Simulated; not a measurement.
All-electron atom: Rg I in [Rn] 5f14 6d10 7s1 (a chosen configuration; the ground configuration is not known). Method: non-relativistic Kohn-Sham, PBE, spin-polarised, spherical densities, point nucleus; open shells are filled with parallel spins first (spin-orbit coupling, left out, can overturn this in heavy ions); relativity is left out, which matters for an element this heavy; computed with a radial shooting solver on a logarithmic mesh with Libxc functionals.

Radial electron density D(r) = 4 pi r^2 rho(r):

r (bohr)  D(r) (e/bohr)  spin D(r)
0.001934          30.39   0.000473
0.002685          49.61   0.000761
0.003697          75.25    0.00112
0.005132          105.9    0.00147
0.007068          132.4    0.00159
0.009811          145.2    0.00117
0.01351           140.6   0.000281
0.01861           137.5  -0.000170
0.02583           164.2    0.00120
0.03557           205.9    0.00273
0.04938           207.6  -0.000781
0.068             189.3   -0.00408
0.0944            214.2    0.00442
0.13              194.3    0.00274
0.1805            160.1   -0.00143
0.2485            167.8    0.00661
0.345             87.38    0.00132
0.4751            73.21    0.00920
0.6595            61.69   -0.00185
0.9083            28.20     0.0445
1.261             18.54    -0.0498
1.736             9.645     0.0291
2.41              3.240      0.313
3.319            0.9613      0.352
4.608            0.2470      0.175
6.346           0.04793     0.0440
8.809          0.004475    0.00441
12.13         0.0001431   0.000143

D(r) has 5 maxima, at r = 0.0103, 0.0421, 0.103, 0.228, 0.531 bohr, and minima at 0.0170, 0.0669, 0.173, 0.415 bohr, inside which lie 1.88, 11.36, 31.79, 61.93 electrons.

Cost: the run behind this took 0.54 s (wall time) on one thread (processor not recorded).
